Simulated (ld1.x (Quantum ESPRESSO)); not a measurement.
**PBEsol RRKJ dataset for Sr (Z = 38), scalar-relativistic all-electron reference.**

ld1.x (Quantum ESPRESSO) 7.5 input, shortened:

```
&input
   title='Sr', zed=38., rel=1, dft='PBESOL', iswitch=3,
   config='[Kr] 4d0 5s1.5 5p0.5'
 /
 &inputp
   pseudotype=2, tm=.false., rho0=0.001, lloc=0,
   nlcc=.true.
 /
3
4P  2  1   6.00   0.00  2.35  2.35  0.0
4D  3  2   0.00   0.00  2.80  2.80  0.0
4S  1  0   2.00   0.00  2.10  2.10  0.0
 &test
   configts(1)='4s2 4p6 4d0 5s1.5 5p0.5'
 /
```

Occupied shells without a wave of their own: 5p, 5s. They enter only through the test configuration that unscreens the potential, and ld1.x also counts them in the model core charge.

All-electron outer shells of the reference configuration (PBEsol, scalar-relativistic, ld1.x):

| shell | level (eV) | outermost node (bohr) | outermost maximum (bohr) |
| --- | --- | --- | --- |
| 3p | -256.59 | 0.19 | 0.43 |
| 3d | -128.71 | – | 0.38 |
| 4s | -41.56 | 0.59 | 1.19 |
| 4p | -23.47 | 0.61 | 1.33 |
| 5s | -3.88 | 1.65 | 3.67 |
| 4d | -1.74 | 0.65 | 2.09 |
| 5p | -1.56 | 1.96 | 4.83 |

Q: Estimate the cutoffs (Ry, on a coarse ladder) from which the occupation-weighted sum of valence levels, in a spherical-Bessel basis at the reference potential, stays within 10 and 1 mRy of its value at 400 Ry.

A: 21 Ry and 40 Ry.

Q: Does the potential have ghost states?

A: No extra level below or beside the all-electron valence levels (p, d, s, f tested).

Q: Which valence shell sets the plane-wave cutoff?

A: 4s: its level needs 35 Ry to come within 1 mRy, against 21 Ry for 5s.

Q: Tests: 4s2 4p6 4d0 5s2 5p0; 4s2 4p6 4d0 5s1 5p0; 4s2 4p6 4d0 5s0 5p0; 4s2 4p6 4d1 5s1 5p0; 4s2 4p6 4d1 5s0 5p0; 4s1 4p6 4d0 5s2 5p0; 4s2 4p6 4d0.5 5s1.5 5p0. Which has the largest error in its energy relative to the reference configuration, and how large is it?

A: 4s2 4p6 4d0 5s0 5p0, with -2235 meV (all-electron minus pseudo) on +15.65 eV.

ld1.x takes every shell without a wave as core, so the model core holds the 5p, 5s electrons as well and exchange and correlation see them twice. This cancels in the reference configuration, but the file is broken for other ones, and its errors say nothing about a proper core correction.

Cost: the calculation behind this needed 1.5 s on one thread (processor not recorded).
